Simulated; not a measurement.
Species: Ir4+. Configuration: [Kr] 4d10 4f14 5s1.5 5p6 5d5 6d0.5 (fractional occupations, a model configuration).

Method: scalar-relativistic Kohn-Sham, exchange-only B88, spin-polarised, spherical densities, finite nucleus; open shells are filled with parallel spins first (spin-orbit coupling, left out, can overturn this in heavy ions); Fermi nuclear charge, rms radius 5.4032 fm; computed with a radial shooting solver on a logarithmic mesh with Libxc functionals.

Energy parts (eV):
total: -484779.19
kinetic: 538848.74
electron-nucleus: -1199098.23
Hartree: 184760.46
exchange: -9290.15

Orbitals (lengths in bohr, moments of r in powers of bohr; r(90%) holds 90 % of the orbital's charge):
| orbital | occ. | eigenvalue (eV) | <r^2> | <r> | r(90%) |
|---|---|---|---|---|---|
| 1s up | 1 | -76160.85 | 0.0004196 | 0.01744 | 0.0318 |
| 1s down | 1 | -76160.77 | 0.0004196 | 0.01744 | 0.0318 |
| 2s up | 1 | -13367.60 | 0.006418 | 0.07362 | 0.114 |
| 2s down | 1 | -13367.13 | 0.006418 | 0.07362 | 0.114 |
| 2p up | 3 | -11623.90 | 0.005363 | 0.06623 | 0.108 |
| 2p down | 3 | -11623.51 | 0.005362 | 0.06623 | 0.108 |
| 3s up | 1 | -3166.276 | 0.04149 | 0.1905 | 0.279 |
| 3s down | 1 | -3166.077 | 0.04149 | 0.1905 | 0.279 |
| 3p up | 3 | -2656.186 | 0.04243 | 0.1913 | 0.286 |
| 3p down | 3 | -2655.967 | 0.04243 | 0.1913 | 0.286 |
| 3d up | 5 | -2093.716 | 0.03516 | 0.1733 | 0.269 |
| 3d down | 5 | -2093.371 | 0.03516 | 0.1733 | 0.269 |
| 4s up | 1 | -716.2875 | 0.2023 | 0.4234 | 0.607 |
| 4s down | 1 | -715.7753 | 0.2023 | 0.4234 | 0.607 |
| 4p up | 3 | -548.9096 | 0.2308 | 0.4505 | 0.654 |
| 4p down | 3 | -548.4030 | 0.2306 | 0.4504 | 0.654 |
| 4d up | 5 | -343.1230 | 0.2649 | 0.4785 | 0.715 |
| 4d down | 5 | -342.5063 | 0.2641 | 0.4780 | 0.714 |
| 5s up | 1 | -150.2021 | 1.056 | 0.9711 | 1.39 |
| 5s down | 0.5 | -146.1852 | 1.039 | 0.9631 | 1.37 |
| 4f up | 7 | -114.3711 | 0.3499 | 0.5348 | 0.868 |
| 4f down | 7 | -113.3935 | 0.3426 | 0.5303 | 0.857 |
| 5p up | 3 | -106.2732 | 1.387 | 1.110 | 1.60 |
| 5p down | 3 | -101.4775 | 1.367 | 1.101 | 1.59 |
| 5d up | 5 | -55.1860 | 2.399 | 1.449 | 2.15 |
| 5d down | 0 | -49.7938 | 2.435 | 1.456 | 2.18 |
| 6d up | 0.5 | -22.1554 | 14.08 | 3.550 | 5.04 |

The highest occupied level is 6d up at -22.155 eV. The configuration is held as typed, so some empty levels lie below it. Summed over all electrons, <r^2> = 38.89 bohr^2, which gives a Langevin (diamagnetic) susceptibility term of -30.8 x 10^-6 cm^3/mol. The density falls to 0.001 e/bohr^3 at r = 3.85 bohr. The spin density at the nucleus is 603.1 e/bohr^3 (1s 1.5, 2s -2.8, 3s 0.5, 4s 3.4, 5s 600.5).

Cost: the run behind this needed 0.38 s on one thread (processor not recorded).
